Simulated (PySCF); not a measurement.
Species: C8H12FN.
Numbering: `[CH2:1]=[CH:2][N:3]1[CH:4]=[CH:5][CH2:6][CH2:7][C@@H:8]1[CH2:9][F:10]` (hydrogens: H11, H12 on C1; H13 on C2; H14 on C4; H15 on C5; H16, H17 on C6; H18, H19 on C7; H20 on C8; H21, H22 on C9)

A GFN2-xTB structure was refined with PBE0-D3(BJ)/def2-SVP geometry optimisation, gas phase (PySCF 2.14.0). Its GFN2-xTB values:

```json
{"coordinate": "C1=C2", "GFN2-xTB": "1.330 Å"}
{"coordinate": "C1–H11", "GFN2-xTB": "1.074 Å"}
{"coordinate": "C1–H12", "GFN2-xTB": "1.074 Å"}
{"coordinate": "C2–H13", "GFN2-xTB": "1.083 Å"}
{"coordinate": "N3–C4", "GFN2-xTB": "1.381 Å"}
{"coordinate": "N3–C8", "GFN2-xTB": "1.447 Å"}
{"coordinate": "C4=C5", "GFN2-xTB": "1.332 Å"}
{"coordinate": "C4–H14", "GFN2-xTB": "1.077 Å"}
{"coordinate": "C5–H15", "GFN2-xTB": "1.078 Å"}
{"coordinate": "C6–H16", "GFN2-xTB": "1.095 Å"}
{"coordinate": "C6–H17", "GFN2-xTB": "1.092 Å"}
{"coordinate": "C7–H18", "GFN2-xTB": "1.090 Å"}
{"coordinate": "C7–H19", "GFN2-xTB": "1.092 Å"}
{"coordinate": "C8–C9", "GFN2-xTB": "1.538 Å"}
{"coordinate": "C9–H21", "GFN2-xTB": "1.095 Å"}
{"coordinate": "C9–H22", "GFN2-xTB": "1.093 Å"}
{"coordinate": "C1–C2–N3", "GFN2-xTB": "128.2°"}
{"coordinate": "C2–N3–C8", "GFN2-xTB": "119.0°"}
{"coordinate": "N3–C4–C5", "GFN2-xTB": "124.2°"}
{"coordinate": "N3–C8–C9", "GFN2-xTB": "109.7°"}
{"coordinate": "C4–N3–C8", "GFN2-xTB": "117.5°"}
{"coordinate": "C4–C5–C6", "GFN2-xTB": "122.5°"}
{"coordinate": "C5–C6–C7", "GFN2-xTB": "109.7°"}
{"coordinate": "C7–C8–C9", "GFN2-xTB": "112.0°"}
{"coordinate": "C2–N3–C4–C5", "GFN2-xTB": "178°"}
{"coordinate": "C2–N3–C8–C7", "GFN2-xTB": "-148°"}
{"coordinate": "C4–C5–C6–C7", "GFN2-xTB": "-17°"}
{"coordinate": "C7–C8–C9–F10", "GFN2-xTB": "63°"}
```

**Question.** How do these coordinates change at the PBE0-D3(BJ)/def2-SVP level?

**Answer.** 
```json
{"coordinate": "C1–H12", "PBE0-D3(BJ)/def2-SVP (Å or °)": "1.091", "change": "+0.017"}
{"coordinate": "C1–H11", "PBE0-D3(BJ)/def2-SVP (Å or °)": "1.090", "change": "+0.016"}
{"coordinate": "C5–H15", "PBE0-D3(BJ)/def2-SVP (Å or °)": "1.092", "change": "+0.014"}
{"coordinate": "C4–H14", "PBE0-D3(BJ)/def2-SVP (Å or °)": "1.091", "change": "+0.014"}
{"coordinate": "C8–C9", "PBE0-D3(BJ)/def2-SVP (Å or °)": "1.525", "change": "-0.013"}
{"coordinate": "C4=C5", "PBE0-D3(BJ)/def2-SVP (Å or °)": "1.345", "change": "+0.013"}
{"coordinate": "C1=C2", "PBE0-D3(BJ)/def2-SVP (Å or °)": "1.342", "change": "+0.012"}
{"coordinate": "C2–H13", "PBE0-D3(BJ)/def2-SVP (Å or °)": "1.095", "change": "+0.012"}
{"coordinate": "C6–H16", "PBE0-D3(BJ)/def2-SVP (Å or °)": "1.107", "change": "+0.012"}
{"coordinate": "C6–H17", "PBE0-D3(BJ)/def2-SVP (Å or °)": "1.103", "change": "+0.011"}
{"coordinate": "C9–H22", "PBE0-D3(BJ)/def2-SVP (Å or °)": "1.103", "change": "+0.010"}
{"coordinate": "C7–H19", "PBE0-D3(BJ)/def2-SVP (Å or °)": "1.102", "change": "+0.010"}
{"coordinate": "C7–H18", "PBE0-D3(BJ)/def2-SVP (Å or °)": "1.099", "change": "+0.009"}
{"coordinate": "C9–H21", "PBE0-D3(BJ)/def2-SVP (Å or °)": "1.103", "change": "+0.008"}
{"coordinate": "N3–C8", "PBE0-D3(BJ)/def2-SVP (Å or °)": "1.453", "change": "+0.006"}
{"coordinate": "N3–C4", "PBE0-D3(BJ)/def2-SVP (Å or °)": "1.387", "change": "+0.006"}
{"coordinate": "C2–N3–C8", "PBE0-D3(BJ)/def2-SVP (Å or °)": "120.0", "change": "+1.0"}
{"coordinate": "C5–C6–C7", "PBE0-D3(BJ)/def2-SVP (Å or °)": "110.6", "change": "+0.9"}
{"coordinate": "N3–C8–C9", "PBE0-D3(BJ)/def2-SVP (Å or °)": "108.9", "change": "-0.8"}
{"coordinate": "C7–C8–C9", "PBE0-D3(BJ)/def2-SVP (Å or °)": "112.5", "change": "+0.5"}
{"coordinate": "C4–N3–C8", "PBE0-D3(BJ)/def2-SVP (Å or °)": "117.1", "change": "-0.4"}
{"coordinate": "C1–C2–N3", "PBE0-D3(BJ)/def2-SVP (Å or °)": "128.6", "change": "+0.4"}
{"coordinate": "N3–C4–C5", "PBE0-D3(BJ)/def2-SVP (Å or °)": "123.8", "change": "-0.4"}
{"coordinate": "C4–C5–C6", "PBE0-D3(BJ)/def2-SVP (Å or °)": "122.2", "change": "-0.3"}
{"coordinate": "C7–C8–C9–F10", "PBE0-D3(BJ)/def2-SVP (Å or °)": "54", "change": "-9"}
{"coordinate": "C2–N3–C8–C7", "PBE0-D3(BJ)/def2-SVP (Å or °)": "-142", "change": "+6"}
{"coordinate": "C2–N3–C4–C5", "PBE0-D3(BJ)/def2-SVP (Å or °)": "171", "change": "-7"}
{"coordinate": "C4–C5–C6–C7", "PBE0-D3(BJ)/def2-SVP (Å or °)": "-14", "change": "+3"}
```

The energy falls by 0.070 eV over 11 energy and gradient evaluations, the largest force component goes from 0.0150 to 1.5e-04 Eh/bohr, and the atoms move by 0.104 Å rms after alignment. Among the bonds, C1–H11 and C1–H12 change most and about equally (+0.016 to +0.017 Å). Bonds longer at the end by more than 0.005 Å: 15 of 22; shorter: 1. Among the dihedrals that turn most is H20–C8–C9–H22, from -175° to 173°. Rotational constants go from 1779, 1124, 786.1 to 1866, 1084, 790.1 MHz.

The run used 200 basis functions and 72 SCF cycles in all. Rough CPU time on one thread of a shared machine: about 6 min.

No PBE0-D3(BJ)/def2-SVP frequencies stand behind this structure, so it isn't proved a minimum. The numbers are those of one conformer.

The PBE0-D3(BJ)/def2-SVP geometry optimisation behind this (22 atoms in its input) took 5.9 min of wall time on one thread (processor not recorded).
